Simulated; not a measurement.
Reactions of `[SiH3][Te]CCl`.

Calculated with an electronic-structure code (gas phase, PBE0-D4/def2-TZVP geometries, no zero-point term in ΔE). CBS: MP2 limit from def2 TZ/QZ plus the TZ coupled-cluster correction, frozen cores. This one scheme is used for every species. DFT in def2-TZVPP. B3LYP here is the variant with VWN-RPA as its local correlation; programs differ in this. Elements past krypton have def2 core potentials. For As, Ge, Sn, Te outer-core shells are correlated without core-valence functions, which leaves a few kJ/mol of doubt a bond. Scalar relativity is left out up to krypton. Each species was taken in one conformer, which may not be the lowest.

```json
{"reaction": "`[SiH3][Te]CCl` + `[OH][Sn][OH]` → `[OH][Sn][O][SiH3]` + `ClC[TeH]`", "CCSD(T)/CBS(def2) (eV)": "-0.48"}
{"reaction": "`[SiH3][Te]CCl` + `CC=O` → `CC(=O)[Te][SiH3]` + `CCl`", "CCSD(T)/CBS(def2) (eV)": "-0.44"}
{"reaction": "`[SiH3][Te]CCl` + `C=O` → `O=C[Te][SiH3]` + `CCl`", "CCSD(T)/CBS(def2) (eV)": "-0.46"}
{"reaction": "`[SiH3][Te]CCl` → `ClC[TeH]` + `[SiH2]`", "CCSD(T)/CBS(def2) (eV)": "3.07"}
{"reaction": "`[SiH3][Te]CCl` + `BBC` → `BB(C)CCl` + `[SiH3][TeH]`", "CCSD(T)/CBS(def2) (eV)": "?"}
{"reaction": "`[SiH3][Te]CCl` + `[OH][GeH]([OH])[OH]` → `[OH][GeH]([OH])[O][SiH3]` + `ClC[TeH]`", "CCSD(T)/CBS(def2) (eV)": "-0.42"}
{"reaction": "`[SiH3][Te]CCl` + `C[SiH3]` → `C[SiH2][Te][SiH3]` + `CCl`", "CCSD(T)/CBS(def2) (eV)": "?"}
{"reaction": "`[SiH3][Te]CCl` + H₂ → `ClC[TeH]` + SiH₄", "CCSD(T)/CBS(def2) (eV)": "0.41"}
{"reaction": "`[SiH3][Te]CCl` + `C1[SiH2][AsH]1` → `[SiH3][As]1C[SiH2]1` + `ClC[TeH]`", "CCSD(T)/CBS(def2) (eV)": "0.19"}
{"reaction": "`[SiH3][Te]CCl` + H₂ → `CCl` + `[SiH3][TeH]`", "CCSD(T)/CBS(def2) (eV)": "?"}
```

(1) Fill in the missing values. (An estimate is asked.)

Largest T1 diagnostic: 0.018, for `[OH][Sn][OH]`.

## Answers

(1) Computed: `[SiH3][Te]CCl` + `BBC` → `BB(C)CCl` + `[SiH3][TeH]`: -0.55 eV; `[SiH3][Te]CCl` + `C[SiH3]` → `C[SiH2][Te][SiH3]` + `CCl`: -1.20 eV; `[SiH3][Te]CCl` + H₂ → `CCl` + `[SiH3][TeH]`: -0.66 eV.

Wall-clock times of runs on species here (2 to 12 atoms): PBE0-D4/def2-TZVPP single point (21 runs), 0.05 to 6 s each on 2 to 4 threads; PBE0-D4/def2-TZVP relaxation (21 runs), 0.15 to 93 s each on 2 to 4 threads, plus one NVIDIA H100 GPU for one of the runs; CCSD(T)/def2-TZVPP single point (21 runs), 0.1 s to 5.8 min each on 2 to 4 threads, plus one NVIDIA H100 GPU for one of the runs; PBE0-D4/def2-TZVP vibrational analysis (18 runs), 0.15 s to 3.1 min each on 2 to 4 threads. They ran on various AMD EPYC, Arm Neoverse and Intel Xeon processors (where recorded). Some hosts and some GPUs were shared with other jobs. The program was a development build.
